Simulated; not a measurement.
The first iterations of a band of CH8BNO (12 atoms, charge 0, multiplicity 1).

Theory: RKS PBE-D4/6-31G*.

```json
{
 "movable images": "5",
 "climbing image": "yes",
 "spring": "5.0 eV/Å²",
 "optimiser": "quadratic models (default)",
 "start path": "through a guess of the saddle point",
 "force threshold": "0.05 eV/Å",
 "iteration limit": "60",
 "end points": "relaxed"
}
```

Initial state:

```xyz
12
Properties=species:S:1:pos:R:3
B 0.258 0.190 0.353
O -0.977 -0.215 0.988
H -1.657 -0.338 0.303
H 1.260 -0.256 0.903
H 0.289 0.159 -0.877
N 0.410 1.849 0.692
H 1.329 2.177 0.365
C -0.684 2.679 0.135
H -1.627 2.234 0.485
H -0.619 3.733 0.451
H -0.641 2.610 -0.962
H 0.413 1.926 1.718
```

Final state:

```xyz
12
Properties=species:S:1:pos:R:3
B 0.652 0.519 -0.131
O -1.027 -0.155 2.154
H -1.644 -0.386 1.431
H 1.606 -0.101 0.257
H -0.197 0.046 -0.848
N 0.532 1.871 0.231
H 1.264 2.298 0.802
C -0.497 2.813 -0.198
H -1.227 2.279 -0.824
H -1.030 3.260 0.662
H -0.066 3.637 -0.796
H -0.612 0.666 1.815
```

| iteration | highest image above the first end (eV) | largest band force component (eV/Å) |
| --- | --- | --- |
| 1 | 14.066 | 26.886 |
| 2 | 3.960 | 11.637 |
| 3 | 2.115 | 5.455 |
| 4 | 1.790 | 2.263 |
| 5 | 1.102 | 2.597 |

Q: Does the band converge within its limit, and where does its top end?

A: The forces met the threshold. It ended after 17 iterations with the highest image 0.962 eV above the first end. A vibrational analysis at the climbing image gives one clearly imaginary mode, 805i cm⁻¹: a first-order saddle point. The orbitals stay closed-shell, which can raise the energy where a bond breaks towards radicals; this wasn't checked here.

Run time: 3.4 min on 1 thread of Arm Neoverse V2, on a shared host, peak memory 0.11 GiB.
